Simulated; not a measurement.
Basis sets compared for Nd(fmdH)3 (C3H9N6Nd). Charge 0, multiplicity 4. Geometry PBE-D4/def2-SVP. The program on 4 threads of AMD EPYC 9R45 on a shared host; times are rough, and most runs start from earlier orbitals.

```tsv
atom	x (Å)	y (Å)	z (Å)
Nd1	-0.049	-0.090	0.010
N2	1.285	-1.988	0.849
C3	2.437	-1.348	0.645
N4	2.417	-0.173	0.018
H5	1.388	-2.865	1.364
H6	3.404	-1.788	1.001
H7	3.339	0.255	-0.086
N8	-2.051	-0.070	1.451
C9	-1.662	1.042	2.077
N10	-0.447	1.527	1.829
H11	-3.008	-0.352	1.673
H12	-2.348	1.562	2.794
H13	-0.235	2.387	2.339
N14	-0.896	-0.878	-2.169
C15	-0.763	0.327	-2.725
N16	-0.429	1.358	-1.950
H17	-1.122	-1.616	-2.838
H18	-0.924	0.468	-3.824
H19	-0.336	2.241	-2.456
```

In the def2 sets Nd takes a core potential; there is no spin–orbit coupling. With an open 4f shell the SCF may have ended on a state above the lowest.

```
           level  functions  energy (Eh)  HOMO (eV)  LUMO (eV)  wall time
 PBE-D4/def2-SVP        249   -1008.9293      -4.42      -3.19       25 s
PBE0-D4/def2-SVP        249   -1008.9058      -5.91      -0.84       36 s
```

(1) Estimate the rows for PBE-D4/def2-TZVP, PBE0-D4/def2-TZVP.

Answers

(1) 
| level | functions | energy (Eh) | HOMO (eV) | LUMO (eV) | wall time |
| --- | --- | --- | --- | --- | --- |
| PBE-D4/def2-TZVP | 426 | -1009.4505 | -4.64 | -3.38 | 42 s |
| PBE0-D4/def2-TZVP | 426 | -1009.4210 | -6.15 | -0.90 | 1.7 min |
